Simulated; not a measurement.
The numbers below are computed, except where a source is named.
Q: All-electron atom: Cf XXXV in [Kr] 4d10 4f14 5s2 5p2 (the NIST ground configuration). Code: a radial shooting solver on a logarithmic mesh with Libxc functionals. Model: Dirac Kohn-Sham, PBE, spin-unpolarised, spherical densities, point nucleus; open shells are shared between the two j in proportion to 2j + 1. Some entries of the table are withheld. Estimate them.

orbital      occ.  eigenvalue (eV)  r(max) (bohr)
1s1/2           2        -136542.3       0.007182
2s1/2           2        -26997.80        0.04388
2p1/2           2        -26110.75        0.03073
2p3/2           4        -20833.73        0.04049
3s1/2           2        -7722.666         0.1243
3p1/2           2        -7322.883         0.1146
3p3/2           4        -6082.277         0.1338
3d3/2           4        -5472.609            (1)
3d5/2           6        -5230.411            (2)
4s1/2           2        -2774.428         0.2747
4p1/2           2        -2591.066         0.2701
4p3/2           4        -2249.961         0.3058
4d3/2           4        -1965.317         0.2919
4d5/2           6        -1903.145         0.3017
4f5/2           6              (3)         0.2510
4f7/2           8              (4)         0.2551
5s1/2           2        -1328.353         0.5412
5p1/2    0.666667        -1248.183         0.5488
5p3/2     1.33333        -1137.026         0.6065

A: 
(1) 3d3/2 r(max) (bohr): 0.1023
(2) 3d5/2 r(max) (bohr): 0.1073
(3) 4f5/2 eigenvalue (eV): -1529.849
(4) 4f7/2 eigenvalue (eV): -1512.284

Time and hardware: the calculation behind this took 0.13 s on one thread (processor not recorded).
